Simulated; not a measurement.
Ho III, 65 electrons, occupied as [Xe] 4f11.

Calculated with a radial shooting solver on a logarithmic mesh with Libxc functionals: Dirac Kohn-Sham, BLYP, spin-unpolarised, spherical densities, finite nucleus; open shells are shared between the two j in proportion to 2j + 1; Fermi nuclear charge, rms radius 5.2022 fm.

Energy parts (Ry):
| part | energy |
|---|---|
| total | -25254.9090 |
| kinetic | 27783.4005 |
| electron-nucleus | -62306.0713 |
| Hartree | 9812.4357 |
| exchange-correlation | -544.6738 |

Orbitals (lengths in bohr, moments of r in powers of bohr; <r^-3> diverges for s and p1/2; r(max) is where P^2 peaks):
orbital     occ.  eigenvalue (Ry)   r(max)  <r^-3>      <r^2>
1s1/2          2        -4075.062  0.01311       -  0.0005882
2s1/2          2        -682.1317  0.07479       -   0.009110
2p1/2          2        -649.3972  0.05624       -   0.006580
2p3/2          4        -586.3925  0.06236   11590   0.007803
3s1/2          2        -153.1249   0.2115       -    0.06030
3p1/2          2        -138.7819   0.1989       -    0.05588
3p3/2          4        -125.6236   0.2118    2510    0.06278
3d3/2          4        -100.9932   0.1674   426.0    0.04960
3d5/2          6        -98.11780   0.1710   374.0    0.05152
4s1/2          2        -31.05487   0.4841       -     0.3041
4p1/2          2        -25.35831   0.4868       -     0.3182
4p3/2          4        -22.40498   0.5141   563.6     0.3566
4d3/2          4        -13.02041   0.5180   81.65     0.4049
4d5/2          6        -12.48475   0.5268   70.47     0.4201
5s1/2          2         -4.73437    1.135       -      1.835
5p1/2          2         -3.19868    1.240       -      2.359
5p3/2          4         -2.82687    1.326   69.44      2.723
4f5/2    4.71429         -1.30019   0.5207   10.05     0.9480
4f7/2    6.28571         -1.22814   0.5261   9.588     0.9994
6s1/2          0         -1.10014    3.020       -      12.51
5d3/2          0         -1.01346    1.905   3.826      7.098
5d5/2          0         -0.98922    1.957   3.224      7.430

The highest occupied level is 4f7/2 at -16.710 eV. The electron density at the nucleus is 8.056e+05 e/bohr^3.

Run time: the calculation behind this took 0.17 s (wall time) on one thread (processor not recorded).
